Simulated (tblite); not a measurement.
Species: C₂H₄B₂Cl₂F₂.
Geometry (GFN2-xTB, Å), atoms numbered from 1 in this order:
```xyz
12
C2H4B2Cl2F2 angstrom
F     -1.8381    1.7753   -0.6897
B     -1.3702    0.6068   -0.2823
F     -1.9148   -0.4358   -0.8979
C     -0.5392    0.4377    1.0649
C      0.5620   -0.6355    0.9396
B      1.4400   -0.4277   -0.3649
Cl     0.7584    0.5535   -1.6166
Cl     2.9710   -1.1393   -0.5961
H     -0.0883    1.3894    1.3474
H     -1.2147    0.1581    1.8758
H      0.0751   -1.6142    0.8710
H      1.1599   -0.6690    1.8521
```

All values are computed: GFN2-xTB (tblite) harmonic vibrations without scaling, gas phase. Errors from tens to a few hundred cm⁻¹ against measured bands are possible. One conformer, not necessarily the lowest.

Harmonic wavenumbers (cm⁻¹): 33.8, 75.1, 128.5, 141.5, 187.1, 240.6, 285.0, 346.3, 370.6, 408.4, 487.4, 540.0, 701.2, 747.1, 828.1, 862.6, 970.3, 1046.6, 1070.3, 1148.8, 1216.1, 1238.1, 1280.8, 1311.2, 1444.2, 1472.2, 2939.4, 2980.7, 2986.4, 3010.3.

A = 2738, B = 816.7, C = 725.1 MHz; mass 157.984 u (most abundant isotopes); point group C1, symmetry number 1.

Task: What is the zero-point energy?

Result: Half the sum of the wavenumbers: 15249 cm⁻¹ = 43.60 kcal/mol.

Task: What is S at 350 K and 1 bar for an ideal gas of classical rigid rotors and harmonic oscillators?

Result: Translation 41.90, rotation 30.15, vibration 30.99: S = 103.0 cal/(mol K).

Task: And Cp and H(350 K) − H(0)?

Result: Cp = 36.12 cal/(mol K), of which vibrations give 28.17 (their classical limit is 30 R = 59.6); H(350 K) − H(0) = 8.22 kcal/mol without the zero-point energy, 5.44 from vibrations.

Task: What must be added to the electronic energy to get the Gibbs energy at 350 K and 1 bar?

Result: ZPE + [H(350 K) − H(0)] − T·S = 43.60 + 8.22 − 36.07 = 15.75 kcal/mol.

Task: Blend soft modes into free rotors: weight 1/[1 + (100 cm⁻¹/ν̃)⁴] for the oscillator and the rest for a rotor with moment μB/(μ + B), μ = h/(8π²ν), B = 10⁻⁴⁴ kg m². What vibrational entropy results?

Result: 28.19 cal/(mol K) in place of 30.99, which changes −T·S at 350 K by +0.98 kcal/mol.

Task: How do the functions run with temperature in this model?

Result: 
| T (K) | S (cal/(mol K)) | Cp (cal/(mol K)) | H − H(0) (kcal/mol) | G − H(0) (kcal/mol) | ln q(vib) |
| --- | --- | --- | --- | --- | --- |
| 50 | 60.0 | 12.9 | 0.50 | -2.50 | 0.65 |
| 100 | 70.6 | 18.1 | 1.28 | -5.78 | 1.81 |
| 298.15 | 97.5 | 32.9 | 6.43 | -22.64 | 6.60 |
| 373.15 | 105.4 | 37.4 | 9.08 | -30.26 | 8.29 |
| 500 | 117.3 | 43.6 | 14.23 | -44.40 | 11.00 |
| 750 | 136.6 | 51.4 | 26.20 | -76.22 | 15.83 |
| 1000 | 152.0 | 56.1 | 39.68 | -112.36 | 20.08 |

q(vib) and H(0) count from the zero-point level.

Hindered rotation and anharmonicity are outside this model. Other conformers, if any are populated, would add a mixing term that is left out. The structure is chiral; the term R ln 2 for an equal mix with its mirror image is left out.

The run took 0.34 s wall on Arm Neoverse V2, one thread, no GPU, shared host with 96 logical CPUs at a one-minute load of 66. The figure is for the frequency step alone.
